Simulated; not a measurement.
Consider the ligand exchange at a Ge–C bond: `[CH3][Ge]([F])([F])[C]#N` + NH₃ → `[CH3][Ge]([NH2])([F])[F]` + `C#N`.

Program: an electronic-structure code. Geometries: PBE0-D4/def2-TZVP. ΔE: electronic, gas phase. CCSD(T)/CBS adds triple-zeta CCSD(T) − MP2 to the extrapolated MP2 energy (def2 sets, frozen cores). This one scheme is used for every species. DFT in def2-TZVPP. For Ge outer-core shells are correlated without core-valence functions, which leaves a few kJ/mol of doubt a bond. Scalar relativity is left out up to krypton. One conformer a species, not always the lowest.

`[CH3][Ge]([F])([F])[C]#N`:

Cartesian coordinates in Å:
```
C 1.204 0.612 0.114
Ge -0.290 -0.470 -0.389
F -0.754 -0.202 -2.020
F 0.070 -2.145 -0.286
C -1.884 -0.219 0.649
N -2.807 -0.022 1.307
H 0.941 1.665 0.015
H 1.476 0.399 1.148
H 2.045 0.382 -0.539
```

NH₃:

Cartesian coordinates in Å:
```
N 0.244 0.031 -0.138
H -0.507 -0.242 -0.759
H 0.307 -0.678 0.582
H -0.043 0.890 0.315
```

`[CH3][Ge]([NH2])([F])[F]`:

Z-matrix (Å, degrees):
```
C
Ge 1 1.918
H 1 1.090 2 109.2
H 1 1.090 2 110.0 3 -119.6
H 1 1.090 2 109.7 3 120.1
N 2 1.805 1 116.3 3 -179.7
F 2 1.727 1 111.4 3 -59.6
F 2 1.738 1 108.3 3 52.8
H 6 1.010 2 115.9 1 -61.9
H 6 1.011 2 114.5 1 169.0
```

`C#N`:

```xyz
3

C    -0.014    0.011    0.018
N     0.624   -0.466   -0.805
H    -0.610    0.456    0.786
```

```
                   species  revPBE-D4 energy (Eh)
`[CH3][Ge]([F])([F])[C]#N`            -2409.43069
                       NH₃              -56.56949
`[CH3][Ge]([NH2])([F])[F]`            -2372.56259
                     `C#N`              -93.44171
```

Task: Work out ΔE.

Result: ΔE = (-2372.56259) + (-93.44171) − (-2409.43069) − (-56.56949) = -0.00412 Eh = -0.11 eV. CCSD(T)/CBS gives -0.16 eV.

Largest T1 diagnostic among the species: 0.014.

In def2-TZVPP, CCSD(T) changes the Hartree–Fock value by +0.04 eV (the triples alone add +0.01 eV) and MP2 changes it by +0.04 eV. From BLYP to BHLYP (50 % exact exchange), in def2-TZVPP and without D4, ΔE moves by −0.05 eV. Leaving LDA and LC-ωPBE aside and taking each functional with its dispersion term where it has one, the values, not all of them listed here, spread over 0.08 eV, from CAM-B3LYP-D4 to B97M-V. LDA lies −0.08 eV from PBE without D4.

Wall times of runs on species here (3 to 10 atoms): revPBE-D4/def2-TZVPP single point (4 runs), 0.25 to 2 s each; PBE0-D4/def2-TZVPP single point (4 runs), 0.3 to 3.4 s each; LC-wPBE/def2-TZVPP single point (3 runs), 0.75 to 2.8 s each; B3LYP-D4/def2-TZVPP single point (4 runs), 0.35 to 5.5 s each; PBE0-D4/def2-TZVP relaxation (4 runs), 1.3 to 26 s each; CCSD(T)/def2-TZVPP single point (4 runs), 0.6 s to 5.5 min each. They ran on 2 to 4 threads of AMD EPYC 7R13 or Arm Neoverse V1 (where recorded). Some hosts were shared, and the program was a development build.
